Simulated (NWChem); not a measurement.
```json
[
 {"": "A", "SMILES": "[I][Zn][O][SiH3]", "formula": "ZnSiH3OI", "geometry optimised at": "PBE0/def2-SVP"},
 {"": "B", "SMILES": "I[SiH2]C", "formula": "CH5ISi", "geometry optimised at": "PBE-D3(BJ)/def2-SVP"},
 {"": "C", "SMILES": "[SH][InH][SH]", "formula": "InH3S2", "geometry optimised at": "PBE-D3(BJ)/def2-SVP"},
 {"": "D", "SMILES": "COBI", "formula": "CH4BIO", "geometry optimised at": "PBE0/def2-SVP"}
]
```

Q: Rank by dipole moment, lowest first, as NWChem gives it at M06/def2-SVP; def2 core potentials past Kr. Flexible species stand in one conformer each, which need not be the lowest.

A: A (0.79 D), B (1.95 D), C (2.66 D), D (2.94 D)
